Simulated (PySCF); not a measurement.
BH6NO2Si, SMILES OB(O)N[SiH3]. Atoms are numbered in the order given.

```xyz
11

Si    -0.0033     1.8149     0.0000
N      0.7553     0.2317     0.0000
B      0.0164    -0.9957     0.0000
O     -1.3533    -0.8833     0.0000
O      0.5704    -2.2577     0.0000
H     -0.8444     2.0375    -1.2065
H     -0.8444     2.0375     1.2065
H      1.1088     2.8067     0.0000
H      1.7706     0.2055     0.0000
H     -1.7868    -1.7475     0.0000
H      1.5360    -2.2637     0.0000
```

The structure is a stationary point at TPSSh-D3(BJ)/def2-SVP. This is a generated structure with no PubChem entry under its InChIKey; it may be hypothetical. The values are those of a single conformer.

All values below come from PBE/def2-TZVP (PySCF).

Atomic charges (e):

```tsv
atom	Mulliken	meta-Löwdin
Si1	0.24	0.57
N2	-0.38	-0.58
B3	0.25	0.42
O4	-0.42	-0.52
O5	-0.40	-0.53
H6	-0.03	-0.10
H7	-0.03	-0.10
H8	-0.05	-0.10
H9	0.19	0.24
H10	0.32	0.35
H11	0.30	0.35
```

Computed Mayer and Wiberg (Löwdin basis) orders of the bonds:
```
bond    Mayer  Wiberg
------  -----  ------
Si1–N2   1.08    1.30
N2–B3    1.22    1.63
B3–O4    1.30    1.94
B3–O5    1.31    1.95
Si1–H6   0.94    0.96
Si1–H7   0.94    0.96
Si1–H8   0.94    0.96
N2–H9    0.91    0.85
O4–H10   0.88    0.94
O5–H11   0.88    0.96
```
